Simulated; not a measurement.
The gradient vanishes at this geometry of H2P (charge +1).

```xyz
3

P     -0.0181     0.6616     0.0038
H     -1.0171    -0.3589    -0.0016
H      1.0351    -0.3027    -0.0023
```
Charge +1, spin multiplicity 1.

Task: A frequency calculation with B3LYP (VWN5)/def2-TZVP, unrestricted as run follows. What does it show?

Result: Minimum. Modes (cm⁻¹): 1134, 2370, 2380. No other multiplicity that converged ends lower. At this point <S²> = 0.00.
